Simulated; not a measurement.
System: sum formula ScO2H2, charge 0, multiplicity 2. The spin state was set by rule; other spins were not relaxed. SMILES: [Sc]([OH])[OH]

Atoms: Sc1, O2, H3, O4, H5. Bonds: Sc1-O2, Sc1-O4, O2-H3, O4-H5.

Optimised bond lengths (Å) and angles (degrees) at several levels: HF/def2-TZVP with the program; SVWN5/def2-TZVP with the program; PBE/def2-TZVP with the program; r2SCAN/def2-TZVP with the program; B3LYP-D3(BJ)/def2-TZVP with the program; wB97X-V/def2-TZVP with the program; MP2/def2-TZVP with the program. MP2 was run with a frozen core of 11 orbitals (Sc 1s to 3p, O 1s), so its geometry lacks Sc 3s and 3p correlation.

```csv
coordinate,HF/def2-TZVP,SVWN5/def2-TZVP,PBE/def2-TZVP,r2SCAN/def2-TZVP,B3LYP-D3(BJ)/def2-TZVP,wB97X-V/def2-TZVP,MP2/def2-TZVP
Sc1-O2,1.869,1.828,1.859,1.856,1.862,1.861,1.875
O2-H3,0.934,0.966,0.965,0.956,0.956,0.954,0.956
O2-Sc1-O4,130.9,123.8,124.7,124.1,129.6,131.5,134.4
Sc1-O2-H3,172.0,160.3,157.0,159.3,161.8,164.1,170.3
```
